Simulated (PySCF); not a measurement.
Zero-point energy (kcal/mol) of eight compounds of closed-shell metals: PBE-D3(BJ) beside B3LYP-D3(BJ), computed with PySCF for isolated molecules in the bases named; differences from unrounded values. The eight are the first of their class met in an unordered collection, after screening for sound electronic states; none was chosen by its value. Each level has its own optimised geometry.

```
molecule                                                                                                                                        basis  B3LYP-D3(BJ)  PBE-D3(BJ)  difference
-------------------------------------------------------------------------------------------------------------------------------------------  --------  ------------  ----------  ----------
CH3AlBrFO, SMILES C[O][Al]([F])[Br]                                                                                                          def2-SVP         28.82       28.02       -0.80
Mg(SMe)(SeH) (CH4MgSSe), SMILES C[S][Mg][SeH]                                                                                                def2-SVP         28.99       28.28       -0.70
AlFBr₂, SMILES [F][Al]([Br])[Br]                                                                                                             def2-SVP          3.19        3.10       -0.08
C₂H₃AlBrF, SMILES [Al]([Br])([F])[CH]=C                                                                                                      def2-SVP         28.75       27.96       -0.80
Al(F)(Cl)(OMe) (CH3AlClFO), SMILES C[O][Al]([F])[Cl]                                                                                         def2-SVP         29.02       28.22       -0.80
C₂H₇AlClN, SMILES C[NH][Al]([CH3])[Cl]                                                                                                       def2-SVP         57.30       55.90       -1.41
Ga(F)(Cl)2(OH2) (Cl2FGaH2O), SMILES O.[F][Ga]([Cl])[Cl] (of its parts, which are bonded in the computed structure), neutral, multiplicity 1  def2-SVP         18.82       18.36       -0.46
Ga(H)(Cl)2(OH2) (Cl2GaH3O), SMILES O.[Cl][GaH][Cl] (of its parts, which are bonded in the computed structure), neutral, multiplicity 1       def2-SVP         21.87       21.30       -0.57
```

PBE-D3(BJ) lies below B3LYP-D3(BJ) in 8 and above it in 0 of the eight; the mean signed difference is -0.70 and the largest -1.41 kcal/mol.
